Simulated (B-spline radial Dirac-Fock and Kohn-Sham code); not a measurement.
## X-ray scattering factor of Hs⁸³⁺

System: hassium as Hs⁸³⁺ in the configuration [Ar] 3d7 (predicted ground configuration).

Input of the calculation (task.json; shells as n, l, electrons):

```json
{"items": [{
  "Z": 108,
  "q": 83,
  "cfg": [[1, 0, 2], [2, 0, 2], [2, 1, 6], [3, 0, 2], [3, 1, 6], [3, 2, 7]],
  "A": 269,
  "rrms": 5.9666,
  "do": ["scatter"],
  "s": [0.0, 0.03, 0.04, 0.05, 0.07, 0.08, 0.1, 0.13, 0.16, 0.21, 0.26, 0.33, 0.41, 0.52, 0.66, 0.83, 1.04, 1.31, 1.65, 2.08, 2.63, 3.31, 4.17],
  "pz": [0, 0.1, 0.14, 0.2, 0.29, 0.41, 0.59, 0.83, 1.2, 1.7, 2.4, 3.4, 4.9, 7.0, 9.9, 14.0, 20.0, 29.0, 41.0, 58.0, 83.0],
  "hv_scatter": [1000, 5000, 10000, 17479.3, 20000, 100000, 500000, 1000000]
}]}
```

Launch: `python xray_run.py task.json out`

These are calculated numbers from a B-spline atomic structure program; the model is configuration-average Dirac-Fock orbitals. f₀ is the Fourier transform of the spherical electron density, S the Waller-Hartree incoherent function, and s = sin θ/λ. The electron scattering factor follows from the Mott-Bethe formula f_e = 0.023934 Å⁻¹·(Z − f₀)/s².

```
s (Å⁻¹)      f₀       S   f_e (Å)
      0  25.000   0.000         –
   0.03  24.998   0.001  2207.288
   0.04  24.997   0.003  1241.618
   0.05  24.996   0.004   794.650
   0.07  24.991   0.008   405.454
   0.08  24.989   0.010   310.436
    0.1  24.983   0.016   198.694
   0.13  24.971   0.027   117.587
   0.16  24.956   0.041    77.640
   0.21  24.924   0.070    45.087
   0.26  24.883   0.107    29.428
   0.33  24.812   0.172    18.283
   0.41  24.711   0.264    11.859
   0.52  24.537   0.422     7.388
   0.66  24.260   0.672     4.601
   0.83  23.843   1.045     2.924
   1.04  23.218   1.598     1.876
   1.31  22.256   2.435     1.196
   1.65  20.845   3.632     0.766
   2.08  18.858   5.264     0.493
   2.63  16.219   7.355     0.318
   3.31  13.171   9.722     0.207
   4.17  10.088  12.226     0.135
```

f₀ starts at the number of electrons, 25, and has fallen to half at s ≈ 3.50 Å⁻¹. The sum of ⟨r²⟩ over the electrons is 0.2356 bohr². For an ion f_e diverges as s goes to zero, because of the net charge.
